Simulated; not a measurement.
Someone proposes this structure and relaxes it. [H5O7Si2]− (intended: bonds 5 H–O, 8 O–Si), positions of Si2 and O5 exchanged; pre-relaxed with GFN2-xTB. The geometry shown is the pre-relaxed one.

```xyz
14

O     -0.4319     0.7339     2.4226
Si     0.5500    -0.7686     0.4198
O      0.2337    -2.3869     0.2778
O      2.1906    -0.7170     0.5904
O     -0.1506    -0.5674     1.9350
Si    -0.4725     0.7938    -0.8382
O     -1.0541     1.8887     0.0947
O      0.4859     1.3814    -2.0863
O     -1.5599    -0.1527    -1.6904
H     -0.6826    -2.5788     0.1056
H      2.5309    -1.2345     1.3185
H     -0.7362     1.2426     1.6111
H      1.1019     2.0366    -1.7797
H     -2.0053     0.3287    -2.3805
```
Charge -1, spin multiplicity 1.

Does this structure survive relaxation with B3LYP (VWN5)/def2-SVPD, restricted, and what comes out?

After 47 energy evaluations the energy has fallen by 42.7 kJ/mol and it keeps the bonding that the shown geometry already has, which is not the intended one, SMILES [O-][Si](O)(O)[Si](O)(O)OO. The end point (C1): minimum.

Final geometry:
Bond lengths (Å): O1–O5 1.471, O1–H12 1.033, Si2–O3 1.687, Si2–O4 1.689, Si2–O5 1.719, Si2–Si6 2.358, O3–H10 0.964, O4–H11 0.966, Si6–O7 1.598, Si6–O8 1.701, Si6–O9 1.710, O8–H13 0.963, O9–H14 0.964; angles (°): O5–O1–H12 102.2, O3–Si2–O4 104.3, O3–Si2–O5 106.0, O3–Si2–Si6 117.8, O4–Si2–O5 106.8, O4–Si2–Si6 119.2, O5–Si2–Si6 101.5, Si2–O3–H10 112.3, Si2–O4–H11 109.9, O1–O5–Si2 103.5, Si2–Si6–O7 102.1, Si2–Si6–O8 113.9, Si2–Si6–O9 106.3, O7–Si6–O8 118.2, O7–Si6–O9 115.9, O8–Si6–O9 100.3, Si6–O8–H13 112.6, Si6–O9–H14 110.0.

Another start of this set ends 554.6 kJ/mol lower at this level (the intended structure, bonds 5 H–O, 8 O–Si; C1). Bonds are judged by distance (1.2 times the sum of covalent radii, 1.32 for bridging hydrogen, 1.5 where pieces are held stiffly; atoms across a flat four-ring of two O, N, S or halogen bridges, and doubly bridged s-block atoms, are not joined).
